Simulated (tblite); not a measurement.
Species: C8H8F2O.
Z-matrix (Å and degrees, GFN2-xTB geometry), rows numbered from 1:
```
C 
C   1  1.3219
C   2  1.4978  1  123.90
C   2  1.5180  1  121.17  3   179.98
F   4  1.3863  2  109.96  1   -13.32
C   4  1.5370  2  113.12  1   109.93
C   6  1.5234  4  105.94  2   110.36
O   7  1.2020  6  125.82  4  -168.99
C   7  1.4717  6  107.00  4    10.07
C   9  1.3315  7  109.55  6    -5.70
F  10  1.3256  4  119.47  2    64.01
H   1  1.0756  2  122.02  3  -179.11
H   1  1.0759  2  121.06  3     0.16
H   3  1.0890  2  111.28  1  -132.64
H   3  1.0860  2  110.09  1   -11.64
H   3  1.0903  2  110.36  1   107.80
H   6  1.0893  4  113.47  2   -12.46
H   6  1.0918  4  109.24  2  -132.69
H   9  1.0743  7  123.40  6   174.95
```

All values are computed: GFN2-xTB (tblite) harmonic vibrations without scaling, gas phase. Against measured fundamentals such values can be off by several per cent, at times by over 20. One conformer, not necessarily the lowest.

Harmonic wavenumbers (cm⁻¹): 42.1, 56.0, 138.8, 157.4, 162.3, 228.1, 245.5, 318.2, 341.2, 394.0, 420.9, 469.3, 533.8, 540.6, 572.0, 607.2, 614.4, 702.5, 745.6, 840.4, 866.5, 886.3, 911.0, 946.9, 998.4, 1013.7, 1037.4, 1048.1, 1096.5, 1119.4, 1132.9, 1181.1, 1228.9, 1256.9, 1271.7, 1397.7, 1415.0, 1422.8, 1475.6, 1478.9, 1668.4, 1723.9, 1786.9, 2988.1, 3001.4, 3013.2, 3023.3, 3060.7, 3118.3, 3149.1, 3151.8.

A = 1560, B = 932.4, C = 845.2 MHz; mass 158.054 u (most abundant isotopes); point group C1, symmetry number 1.

Q: Zero-point energy?

A: Half the sum of the wavenumbers: 30501 cm⁻¹ = 87.21 kcal/mol.

Q: Give the ideal-gas entropy at 350 K and 1 bar in the rigid-rotor, harmonic-oscillator model (classical rotation).

A: Translation 41.91, rotation 30.43, vibration 36.88: S = 109.2 cal/(mol K).

Q: And Cp and H(350 K) − H(0)?

A: Cp = 47.36 cal/(mol K), of which vibrations give 39.41 (their classical limit is 51 R = 101.3); H(350 K) − H(0) = 9.63 kcal/mol without the zero-point energy, 6.85 from vibrations.

Q: What must be added to the electronic energy to get the Gibbs energy at 350 K and 1 bar?

A: ZPE + [H(350 K) − H(0)] − T·S = 87.21 + 9.63 − 38.22 = 58.62 kcal/mol.

Q: Blend soft modes into free rotors: weight 1/[1 + (100 cm⁻¹/ν̃)⁴] for the oscillator and the rest for a rotor with moment μB/(μ + B), μ = h/(8π²ν), B = 10⁻⁴⁴ kg m². What vibrational entropy results?

A: 33.97 cal/(mol K) in place of 36.88, which changes −T·S at 350 K by +1.02 kcal/mol.

Q: How do the functions run with temperature in this model?

A: 
```json
{"T (K)": "150", "S (cal/(mol K))": "79.9", "Cp (cal/(mol K))": "24.7", "H − H(0) (kcal/mol)": "2.40", "G − H(0) (kcal/mol)": "-9.59", "ln q(vib)": "3.16"}
{"T (K)": "250", "S (cal/(mol K))": "95.2", "Cp (cal/(mol K))": "36.3", "H − H(0) (kcal/mol)": "5.45", "G − H(0) (kcal/mol)": "-18.36", "ln q(vib)": "5.90"}
{"T (K)": "298.15", "S (cal/(mol K))": "102.1", "Cp (cal/(mol K))": "41.7", "H − H(0) (kcal/mol)": "7.32", "G − H(0) (kcal/mol)": "-23.11", "ln q(vib)": "7.25"}
{"T (K)": "400", "S (cal/(mol K))": "115.9", "Cp (cal/(mol K))": "52.4", "H − H(0) (kcal/mol)": "12.13", "G − H(0) (kcal/mol)": "-34.22", "ln q(vib)": "10.12"}
{"T (K)": "600", "S (cal/(mol K))": "140.3", "Cp (cal/(mol K))": "68.0", "H − H(0) (kcal/mol)": "24.28", "G − H(0) (kcal/mol)": "-59.89", "ln q(vib)": "15.68"}
{"T (K)": "900", "S (cal/(mol K))": "170.8", "Cp (cal/(mol K))": "82.1", "H − H(0) (kcal/mol)": "46.99", "G − H(0) (kcal/mol)": "-106.72", "ln q(vib)": "23.49"}
```

q(vib) and H(0) count from the zero-point level.

Q: Which modes carry the vibrational entropy at 350 K?

A: 42.1 cm⁻¹: 5.48; 56.0 cm⁻¹: 4.91; 138.8 cm⁻¹: 3.13; 157.4 cm⁻¹: 2.89; 162.3 cm⁻¹: 2.83; 228.1 cm⁻¹: 2.19 cal/(mol K); the other 45 give 15.47 together.

Hindered rotation and anharmonicity are outside this model. Other conformers, if any are populated, would add a mixing term that is left out. The structure is chiral; the term R ln 2 for an equal mix with its mirror image is left out.

Time: 1.1 s of wall time. Hardware: one thread of an Intel Xeon Platinum 8375C at 2.90 GHz, shared host with 96 logical CPUs at a one-minute load of 55. The figure is for the frequency step alone.
